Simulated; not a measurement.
Reactions of C$_{2}$H$_{8}$GeO$_{2}$Si, SMILES `O[SiH2]C=[CH][GeH2][OH]`.

Program: an electronic-structure code. Geometries: PBE0-D4/def2-TZVP. ΔE: electronic, gas phase. CBS: MP2 limit from def2 TZ/QZ plus the TZ coupled-cluster correction, frozen cores. This one scheme is used for every species. Double bonds are as drawn, so ΔE can hold a change between cis and trans. Functionals use def2-TZVPP. B3LYP here is the variant with VWN-RPA as its local correlation; programs differ in this. For Ge, Se outer-core shells are correlated without core-valence functions, which leaves a few kJ/mol of doubt a bond. Scalar relativity is left out up to krypton. One conformer a species, not always the lowest.

```json
{"reaction": "`O[SiH2]/C=[CH]\\[GeH2][OH]` + `[OH][AlH2]` → `O[SiH2][O][AlH2]` + `C=[CH][GeH2][OH]`", "MP2/CBS(def2) (kJ/mol)": "-129", "HF/CBS(def2) (kJ/mol)": "-162", "B3LYP-D4 (kJ/mol)": "-128"}
{"reaction": "`O[SiH2]/C=[CH]\\[GeH2][OH]` + `O[SiH2]N[SiH3]` → `[OH][GeH2][NH][SiH3]` + `O[SiH2]/C=C\\[SiH2]O`", "MP2/CBS(def2) (kJ/mol)": "33", "HF/CBS(def2) (kJ/mol)": "36", "B3LYP-D4 (kJ/mol)": "28"}
{"reaction": "`O[SiH2]/C=[CH]\\[GeH2][OH]` + `O[SiH2]C[SiH](O)Cl` → `[OH][GeH2][CH2][SiH](O)Cl` + `O[SiH2]/C=C\\[SiH2]O`", "MP2/CBS(def2) (kJ/mol)": "-3", "HF/CBS(def2) (kJ/mol)": "3", "B3LYP-D4 (kJ/mol)": "-6"}
{"reaction": "`O[SiH2]/C=[CH]\\[GeH2][OH]` + `SS` → `O[SiH2]SS` + `C=[CH][GeH2][OH]`", "MP2/CBS(def2) (kJ/mol)": "-70", "HF/CBS(def2) (kJ/mol)": "-66", "B3LYP-D4 (kJ/mol)": "-63"}
{"reaction": "`O[SiH2]/C=[CH]\\[GeH2][OH]` + `CN[SiH2]F` → `CN([SiH2]O)[SiH2]F` + `C=[CH][GeH2][OH]`", "MP2/CBS(def2) (kJ/mol)": "-70", "HF/CBS(def2) (kJ/mol)": "-74", "B3LYP-D4 (kJ/mol)": "-65"}
{"reaction": "`O[SiH2]/C=[CH]\\[GeH2][OH]` + HCl → `O[SiH2]/C=C/Cl` + `[OH][GeH3]`", "MP2/CBS(def2) (kJ/mol)": "47", "HF/CBS(def2) (kJ/mol)": "32", "B3LYP-D4 (kJ/mol)": "39"}
{"reaction": "`O[SiH2]/C=[CH]\\[GeH2][OH]` + `N[SiH](O)Cl` → `[OH][GeH2][NH][SiH](O)Cl` + `C=C[SiH2]O`", "MP2/CBS(def2) (kJ/mol)": "-43", "HF/CBS(def2) (kJ/mol)": "-52", "B3LYP-D4 (kJ/mol)": "-44"}
{"reaction": "`O[SiH2]/C=[CH]\\[GeH2][OH]` + `O[SiH2]O` → `O[SiH2][O][GeH2][OH]` + `C=C[SiH2]O`", "MP2/CBS(def2) (kJ/mol)": "-61", "HF/CBS(def2) (kJ/mol)": "-93", "B3LYP-D4 (kJ/mol)": "-65"}
{"reaction": "`O[SiH2]/C=[CH]\\[GeH2][OH]` + `O[SiH2]O` → `[OH][GeH2][OH]` + `O[SiH2]/C=C\\[SiH2]O`", "MP2/CBS(def2) (kJ/mol)": "62", "HF/CBS(def2) (kJ/mol)": "63", "B3LYP-D4 (kJ/mol)": "52"}
{"reaction": "`O[SiH2]/C=[CH]\\[GeH2][OH]` + `[SiH3][SeH]` → `O[SiH2][Se][SiH3]` + `C=[CH][GeH2][OH]`", "MP2/CBS(def2) (kJ/mol)": "-78", "HF/CBS(def2) (kJ/mol)": "-72", "B3LYP-D4 (kJ/mol)": "-67"}
```

(1) Give the CCSD(T)/CBS values in the same order. (Best estimate.)

Largest T1 diagnostic: 0.012, for `[OH][AlH2]`.

## Answers

(1) The calculation gave: -129, 32, -3, -65, -69, 48, -44, -62, 60, -72 kJ/mol.

Wall-clock times of runs on species here (2 to 14 atoms): PBE0-D4/def2-TZVPP single point (24 runs), 0.2 to 51 s each on 2 to 4 threads, plus one NVIDIA H100 GPU for 6 of the runs; B3LYP-D4/def2-TZVPP single point (24 runs), 0.25 to 33 s each on 2 to 4 threads, plus one NVIDIA H100 GPU for 6 of the runs; CCSD(T)/def2-TZVPP single point (24 runs), 0.25 s to 2.8 min each on 2 to 4 threads, plus one NVIDIA H100 GPU for 8 of the runs; PBE0-D4/def2-TZVP vibrational analysis (13 runs), 1.5 s to 4 min each on 2 to 4 threads, plus one NVIDIA H100 GPU for one of the runs; PBE0-D4/def2-TZVP relaxation (23 runs), 0.65 to 77 s each on 2 to 4 threads, plus one NVIDIA H100 GPU for 7 of the runs. They ran on various AMD EPYC, Arm Neoverse and Intel Xeon processors (where recorded). Some hosts and some GPUs were shared with other jobs. The program was a development build.
